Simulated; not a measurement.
Reactions of C₃H₉BO, SMILES `CCB(C)O`.

Program: an electronic-structure code. Geometries: PBE0-D4/def2-TZVP. ΔE: electronic, gas phase. CCSD(T)/CBS adds triple-zeta CCSD(T) − MP2 to the extrapolated MP2 energy (def2 sets, frozen cores). Functionals use def2-TZVPP. B3LYP here is the variant with VWN-RPA as its local correlation; programs differ in this. Elements past krypton have def2 core potentials. For Br, Cd, Sb, Te outer-core shells are correlated without core-valence functions, which leaves a few kJ/mol of doubt a bond. Scalar relativity is left out up to krypton. Each species was taken in one conformer, which may not be the lowest.

```tsv
reaction	CCSD(T)/CBS(def2) (kJ/mol)
`CCB(C)O` + `OB(O)S` → `CCSB(O)O` + `CBO`	?
`CCB(C)O` + `[SiH3][O][Cd][Br]` → `CCB(O)O[SiH3]` + `[CH3][Cd][Br]`	-98
`CCB(C)O` + `NCBCl` → `CCB(O)BCl` + `CCN`	77
`CCB(C)O` + `C=C(N)[Te]C` → `C=C(N)B(C)O` + `CC[Te]C`	-11
`CCB(C)O` + `[SH][SbH2]` → `CCB(O)S` + `[CH3][SbH2]`	3
```

(1) Fill in the missing values. (Estimate.)

Largest T1 diagnostic: 0.013, for `[SH][SbH2]`.

## Answers

(1) The calculation gave: `CCB(C)O` + `OB(O)S` → `CCSB(O)O` + `CBO`: +38.0 kJ/mol.

Wall times of runs on species here: PBE0-D4/def2-TZVP vibrational analysis (12 runs), 34 s to 3.1 min each. They ran on 2 to 4 threads of Arm Neoverse V1 or Arm Neoverse V2 (where recorded). Some shared hosts; development build.
